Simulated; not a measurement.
# Nudged elastic band run: AlH₃LiNO

input.yaml

```yaml
crystal:
  periodic: [false, false, false]
  atoms:
    - { symbol: Li, position_ang: [-1.558876, -2.490665, -1.483475] }
    - { symbol: O, position_ang: [-0.839744, -1.163128, -0.917499] }
    - { symbol: Al, position_ang: [-0.142183, 0.294662, -0.46408] }
    - { symbol: "N", position_ang: [0.722253, 0.527197, 1.079077] }
    - { symbol: H, position_ang: [-0.18994, 1.606438, -1.374419] }
    - { symbol: H, position_ang: [1.146059, 1.402, 1.365985] }
    - { symbol: H, position_ang: [0.862431, -0.176503, 1.794411] }
basis:
  gaussian: { orbitals: def2-SVP }
hamiltonian:
  xc: pbe0
  dispersion: d4
neb:
  order_check: false
  images: 5
  f_tol: 0.05
  max_iterations: 60
  final_atoms:
    - { symbol: Li, position_ang: [-1.55062733, -2.49828299, -1.46830521] }
    - { symbol: O, position_ang: [-0.84648957, -1.15359969, -0.92463205] }
    - { symbol: Al, position_ang: [-0.14379414, 0.30080803, -0.46762357] }
    - { symbol: "N", position_ang: [0.71942371, 0.52365754, 1.07769645] }
    - { symbol: H, position_ang: [-0.18335072, 1.61494284, -1.37502126] }
    - { symbol: H, position_ang: [0.85565651, -0.18259173, 1.79138466] }
    - { symbol: H, position_ang: [1.14918154, 1.395067, 1.36650098] }
  initial_path:
    images:
      - { positions_ang: [[-1.558876, -2.490665, -1.483475], [-0.839744, -1.163128, -0.917499], [-0.142183, 0.294662, -0.46408], [0.722253, 0.527197, 1.079077], [-0.18994, 1.606438, -1.374419], [1.146059, 1.402, 1.365985], [0.862431, -0.176503, 1.794411]] }
      - { positions_ang: [[-1.50429209, -2.41531061, -1.38672212], [-0.78886808, -1.08124995, -0.86096545], [-0.09654168, 0.37829606, -0.45003043], [0.79043494, 0.70476313, 1.05831122], [-0.18518315, 1.61871622, -1.40930977], [0.8088091, 0.74184973, 1.24488528], [0.97564096, 0.05293641, 1.80383128]] }
      - { positions_ang: [[-1.44970818, -2.33995622, -1.28996924], [-0.73799215, -0.9993719, -0.8044319], [-0.05090037, 0.46193013, -0.43598087], [0.85861688, 0.88232927, 1.03754543], [-0.1804263, 1.63099444, -1.44420055], [0.4715592, 0.08169947, 1.12378556], [1.08885093, 0.28237582, 1.81325156]] }
      - { positions_ang: [[-1.39512427, -2.26460183, -1.19321636], [-0.68711623, -0.91749385, -0.74789835], [-0.00525905, 0.54556419, -0.4219313], [0.92679882, 1.0598954, 1.01677965], [-0.17566945, 1.64327266, -1.47909132], [0.1343093, -0.5784508, 1.00268584], [1.20206089, 0.51181523, 1.82267185]] }
      - { positions_ang: [[-1.44695862, -2.34249555, -1.28491264], [-0.74024068, -0.9961958, -0.80680958], [-0.05143742, 0.46397881, -0.43716206], [0.85767378, 0.88114944, 1.03708525], [-0.17822988, 1.63382939, -1.4444013], [0.37475837, -0.44649778, 1.26558545], [1.18443444, 0.80623249, 1.67061489]] }
      - { positions_ang: [[-1.49879297, -2.42038927, -1.37660893], [-0.79336513, -1.07489774, -0.86572082], [-0.09761578, 0.38239342, -0.45239282], [0.78854875, 0.70240349, 1.05739085], [-0.1807903, 1.62438611, -1.40971128], [0.61520744, -0.31454475, 1.52848506], [1.16680799, 1.10064974, 1.51855793]] }
      - { positions_ang: [[-1.55062733, -2.49828299, -1.46830521], [-0.84648957, -1.15359969, -0.92463205], [-0.14379414, 0.30080803, -0.46762357], [0.71942371, 0.52365754, 1.07769645], [-0.18335072, 1.61494284, -1.37502126], [0.85565651, -0.18259173, 1.79138466], [1.14918154, 1.395067, 1.36650098]] }
```

Command:

```bash
$ dft run input.yaml --threads 1 --pin off --max-ram 2048MiB --backend cpu --events-out ev --progress --plain --runs-dir out
```

Output, in part (warnings, iteration lines, the closing report on the highest movable image, with atoms numbered from 0):

```
NEB end point (image 0): max|allowed force component| = 9.061e-3 eV/Å (the criterion of neb.relax_end_points is 1.000e-2)
NEB end point (image 6): max|allowed force component| = 6.947e-3 eV/Å (the criterion of neb.relax_end_points is 1.000e-2)
NEB iter   1: max|band force component| = 2.015e3 eV/Å  barrier→ = 237.8412 eV  barrier← = 237.8412 eV  Δτ_max = 0.2000 Å  (183 SCF iters)
NEB iter   2: max|band force component| = 2.681e2 eV/Å  barrier→ = 42.7411 eV  barrier← = 42.7412 eV  Δτ_max = 0.2000 Å  (157 SCF iters)
NEB iter   3: max|band force component| = 1.915e2 eV/Å  barrier→ = 33.1768 eV  barrier← = 33.1769 eV  Δτ_max = 0.2000 Å  (148 SCF iters)
NEB iter   4: max|band force component| = 7.862e1 eV/Å  barrier→ = 17.4740 eV  barrier← = 17.4741 eV  Δτ_max = 0.1979 Å  (153 SCF iters)
NEB iter   5: max|band force component| = 4.199e1 eV/Å  barrier→ = 10.3491 eV  barrier← = 10.3492 eV  Δτ_max = 0.2000 Å  (144 SCF iters)
NEB iter   6: max|band force component| = 2.527e1 eV/Å  barrier→ = 6.9071 eV  barrier← = 6.9071 eV  Δτ_max = 0.2000 Å  (150 SCF iters)
NEB iter   7: max|band force component| = 1.433e1 eV/Å  barrier→ = 5.0496 eV  barrier← = 5.0497 eV  Δτ_max = 0.1991 Å  (144 SCF iters)
NEB iter   8: max|band force component| = 9.917e0 eV/Å  barrier→ = 3.3945 eV  barrier← = 3.3946 eV  Δτ_max = 0.1032 Å  (143 SCF iters)
NEB iter   9: max|band force component| = 6.734e0 eV/Å  barrier→ = 2.2807 eV  barrier← = 2.2807 eV  Δτ_max = 0.0997 Å  (142 SCF iters)
NEB iter  10: max|band force component| = 4.938e0 eV/Å  barrier→ = 1.5096 eV  barrier← = 1.5097 eV  Δτ_max = 0.2000 Å  (141 SCF iters)
NEB iter  11: max|band force component| = 2.467e0 eV/Å  barrier→ = 0.8824 eV  barrier← = 0.8825 eV  Δτ_max = 0.1938 Å  (142 SCF iters)
NEB iter  12: max|band force component| = 1.381e0 eV/Å  barrier→ = 0.6216 eV  barrier← = 0.6217 eV  Δτ_max = 0.1996 Å  (140 SCF iters)
NEB iter  13: max|band force component| = 1.049e0 eV/Å  barrier→ = 0.4118 eV  barrier← = 0.4119 eV  Δτ_max = 0.1896 Å  (141 SCF iters)
NEB iter  14: max|band force component| = 8.447e-1 eV/Å  barrier→ = 0.3566 eV  barrier← = 0.3566 eV  Δτ_max = 0.1462 Å  (141 SCF iters)
NEB iter  15: max|band force component| = 5.281e-1 eV/Å  barrier→ = 0.3533 eV  barrier← = 0.3534 eV  Δτ_max = 0.0719 Å  (143 SCF iters)
NEB iter  16: max|band force component| = 6.155e-1 eV/Å  barrier→ = 0.3511 eV  barrier← = 0.3512 eV  Δτ_max = 0.0364 Å  (140 SCF iters)
NEB iter  17: max|band force component| = 1.289e-1 eV/Å  barrier→ = 0.3504 eV  barrier← = 0.3505 eV  CI = image 3  Δτ_max = 0.0359 Å  (140 SCF iters)
NEB iter  18: max|band force component| = 1.034e-1 eV/Å  barrier→ = 0.3497 eV  barrier← = 0.3497 eV  CI = image 3  Δτ_max = 0.0098 Å  (140 SCF iters)
NEB iter  19: max|band force component| = 3.871e-2 eV/Å  barrier→ = 0.3496 eV  barrier← = 0.3497 eV  CI = image 3  Δτ_max = 0.0000 Å  (249 SCF iters)
Total energy: -10377.84598174 eV, -381.3788054722 hartree
Atom 0 at    -1.351766    -2.492259    -1.535733 Å, force     0.002946     0.002599     0.006125 eV/Å
Atom 1 at    -0.717605    -1.118314    -0.970988 Å, force    -0.003669    -0.000209    -0.008089 eV/Å
Atom 2 at    -0.082149     0.357341    -0.485637 Å, force     0.000392    -0.002811    -0.002647 eV/Å
Atom 3 at     0.654035     0.695401     1.136289 Å, force     0.005158    -0.001143     0.004328 eV/Å
Atom 4 at    -0.114178     1.580007    -1.511344 Å, force     0.001027    -0.000519     0.002208 eV/Å
Atom 5 at     0.072409     0.708214     1.969675 Å, force    -0.001064    -0.000463     0.002040 eV/Å
Atom 6 at     1.539254     0.269611     1.397737 Å, force    -0.004789     0.002546    -0.003965 eV/Å
Dipole moment:    -0.483876    -1.312272    -0.227454 e Å
```

The forces met the threshold. A vibrational analysis at the climbing image gives one clearly imaginary mode, 359i cm⁻¹: a first-order saddle point.

Final band:

```csv
image,path coordinate (Å),energy (kJ/mol)
0,0.00,0.0
1,0.59,7.0
2,1.18,24.5
3,1.77,33.7
4,2.35,24.4
5,2.94,7.0
6,3.53,0.0
```

Time of the run: 4.2 min on 1 thread of Arm Neoverse V1, with other jobs on the host, peak memory 0.14 GiB.
